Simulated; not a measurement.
Ionisation ladder of gold, from Au XXIII to Au XLIV. Each ion is in the ground configuration listed by NIST, and IE = E(next ion) - E(this ion). Method: non-relativistic Kohn-Sham, LDA (Slater exchange, Perdew-Wang correlation), spin-unpolarised, spherical densities, point nucleus; relativity is left out, which matters for an element this heavy; computed with a radial shooting solver on a logarithmic mesh with Libxc functionals.

Au XXIII: configuration [Kr] 4d10 4f11; IE, Delta-SCF (eV) 672.50; -e(HOMO) (eV) 648.68; HOMO 4f; <r> HOMO (bohr) 0.439; IE, NIST (eV) 650; kind theory; error (eV) +22.5
Au XXIV: configuration [Kr] 4d10 4f10; IE, Delta-SCF (eV) 720.93; -e(HOMO) (eV) 696.52; HOMO 4f; <r> HOMO (bohr) 0.433; IE, NIST (eV) 710; kind theory; error (eV) +10.9
Au XXV: configuration [Kr] 4d10 4f9; IE, Delta-SCF (eV) 770.54; -e(HOMO) (eV) 745.54; HOMO 4f; <r> HOMO (bohr) 0.426; IE, NIST (eV) 760; kind theory; error (eV) +10.5
Au XXVI: configuration [Kr] 4d10 4f8; IE, Delta-SCF (eV) 821.30; -e(HOMO) (eV) 795.73; HOMO 4f; <r> HOMO (bohr) 0.420; IE, NIST (eV) 820; kind theory; error (eV) +1.3
Au XXVII: configuration [Kr] 4d10 4f7; IE, Delta-SCF (eV) 873.20; -e(HOMO) (eV) 847.07; HOMO 4f; <r> HOMO (bohr) 0.414; IE, NIST (eV) 870; kind theory; error (eV) +3.2
Au XXVIII: configuration [Kr] 4d10 4f6; IE, Delta-SCF (eV) 926.22; -e(HOMO) (eV) 899.53; HOMO 4f; <r> HOMO (bohr) 0.408; IE, NIST (eV) 930; kind theory; error (eV) -3.8
Au XXIX: configuration [Kr] 4d10 4f5; IE, Delta-SCF (eV) 980.34; -e(HOMO) (eV) 953.10; HOMO 4f; <r> HOMO (bohr) 0.403; IE, NIST (eV) 990; kind theory; error (eV) -9.7
Au XXX: configuration [Kr] 4d10 4f4; IE, Delta-SCF (eV) 1035.6; -e(HOMO) (eV) 1007.8; HOMO 4f; <r> HOMO (bohr) 0.397; IE, NIST (eV) 1040; kind theory; error (eV) -4.4
Au XXXI: configuration [Kr] 4d10 4f3; IE, Delta-SCF (eV) 1091.8; -e(HOMO) (eV) 1063.5; HOMO 4f; <r> HOMO (bohr) 0.392; IE, NIST (eV) 1100; kind theory; error (eV) -8.2
Au XXXII: configuration [Kr] 4d10 4f2; IE, Delta-SCF (eV) 1149.2; -e(HOMO) (eV) 1120.3; HOMO 4f; <r> HOMO (bohr) 0.387; IE, NIST (eV) 1150; kind theory; error (eV) -0.8
Au XXXIII: configuration [Kr] 4d10 4f1; IE, Delta-SCF (eV) 1207.6; -e(HOMO) (eV) 1178.2; HOMO 4f; <r> HOMO (bohr) 0.383; IE, NIST (eV) 1210; kind theory; error (eV) -2.4
Au XXXIV: configuration [Kr] 4d10; IE, Delta-SCF (eV) 1485.4; -e(HOMO) (eV) 1457.7; HOMO 4d; <r> HOMO (bohr) 0.405; IE, NIST (eV) 1475; kind theory; error (eV) +10.4
Au XXXV: configuration [Kr] 4d9; IE, Delta-SCF (eV) 1541.4; -e(HOMO) (eV) 1513.3; HOMO 4d; <r> HOMO (bohr) 0.402; IE, NIST (eV) 1527; kind theory; error (eV) +14.4
Au XXXVI: configuration [Kr] 4d8; IE, Delta-SCF (eV) 1597.9; -e(HOMO) (eV) 1569.5; HOMO 4d; <r> HOMO (bohr) 0.399; IE, NIST (eV) 1584; kind theory; error (eV) +13.9
Au XXXVII: configuration [Kr] 4d7; IE, Delta-SCF (eV) 1655.0; -e(HOMO) (eV) 1626.3; HOMO 4d; <r> HOMO (bohr) 0.396; IE, NIST (eV) 1644; kind theory; error (eV) +11.0
Au XXXVIII: configuration [Kr] 4d6; IE, Delta-SCF (eV) 1712.7; -e(HOMO) (eV) 1683.8; HOMO 4d; <r> HOMO (bohr) 0.394; IE, NIST (eV) 1702; kind theory; error (eV) +10.7
Au XXXIX: configuration [Kr] 4d5; IE, Delta-SCF (eV) 1770.9; -e(HOMO) (eV) 1741.7; HOMO 4d; <r> HOMO (bohr) 0.391; IE, NIST (eV) 1758; kind theory; error (eV) +12.9
Au XL: configuration [Kr] 4d4; IE, Delta-SCF (eV) 1829.8; -e(HOMO) (eV) 1800.3; HOMO 4d; <r> HOMO (bohr) 0.388; IE, NIST (eV) 1845; kind theory; error (eV) -15.2
Au XLI: configuration [Kr] 4d3; IE, Delta-SCF (eV) 1889.1; -e(HOMO) (eV) 1859.4; HOMO 4d; <r> HOMO (bohr) 0.385; IE, NIST (eV) 1904; kind theory; error (eV) -14.9
Au XLII: configuration [Kr] 4d2; IE, Delta-SCF (eV) 1949.0; -e(HOMO) (eV) 1919.0; HOMO 4d; <r> HOMO (bohr) 0.383; IE, NIST (eV) 1967; kind theory; error (eV) -18.0
Au XLIII: configuration [Kr] 4d1; IE, Delta-SCF (eV) 2009.5; -e(HOMO) (eV) 1979.2; HOMO 4d; <r> HOMO (bohr) 0.380; IE, NIST (eV) 2026; kind theory; error (eV) -16.5
Au XLIV: configuration [Kr]; IE, Delta-SCF (eV) 2235.5; -e(HOMO) (eV) 2206.0; HOMO 4p; <r> HOMO (bohr) 0.391; IE, NIST (eV) 2261; kind theory; error (eV) -25.5

Reference values: NIST Atomic Spectra Database (exp. = measured, semi-emp. = semi-empirical, theory = theoretical value adopted there). The ionisation energy per charge of the ion left behind rises most, in proportion, at Au XXXIV ([Kr] 4d10), from 36.593 to 43.689 eV. Relativity is left out here, which matters for elements this heavy. Spin polarisation and multiplet splitting are left out, so open shells lie too high by an amount that depends on their filling.

Beside tabulated values, note that spin-unpolarised runs miss the spin-polarisation part of the exchange energy of open shells.

Run times: 23 timed runs behind this needed 0.07 to 0.1 s of wall time each (median 0.09 s), on one thread (processor not recorded).
